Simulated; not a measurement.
Valence configurations of Np II (all share [Rn]). Method: scalar-relativistic Kohn-Sham, LDA (Slater exchange, Perdew-Wang correlation), spin-unpolarised, spherical densities, point nucleus; computed with a radial shooting solver on a logarithmic mesh with Libxc functionals. Energies are relative to 5f4 6d1 7s1; eigenvalues in eV.

| valence | E (eV) | e(5f) | e(6d) | e(7p) | e(7s) |
|---|---|---|---|---|---|
| 5f4 6d1 7s1 | 0.000 | -10.630 | -8.126 | - | -9.726 |
| 5f4 7s1 7p1 | 2.995 | -13.309 | - | -6.602 | -11.150 |
| 5f3.5 6d1 7s1.5 | 0.906 | -12.954 | -9.069 | - | -10.312 |
| 5f4 7s1.5 7p0.5 | 0.742 | -12.628 | - | -6.276 | -10.746 |
| 5f5 7s1 | -1.506 | -7.601 | - | - | -9.104 |
| 5f4 6d1 7s0.5 7p0.5 | 2.107 | -11.320 | -8.670 | -5.923 | -10.163 |
| 5f3 6d1 7s1 7p1 | 7.498 | -16.803 | -11.134 | -6.869 | -11.722 |
| 5f3 6d1 7p2 | 12.437 | -18.106 | -12.140 | -7.445 | - |
| 5f4 6d2 | 1.705 | -9.449 | -7.349 | - | - |
| 5f4.5 6d0.5 7s1 | -1.007 | -9.061 | -7.616 | - | -9.421 |

NIST lists [Rn] 5f4 6d1 7s1 as the ground configuration; this level of theory puts 5f5 7s1 lower, by 1.506 eV. The energies are those of spherical spin-averaged densities, not of single terms.

Time and hardware: 10 timed runs behind this took 0.3 to 0.33 s of wall time each (median 0.3 s), on one thread (processor not recorded).
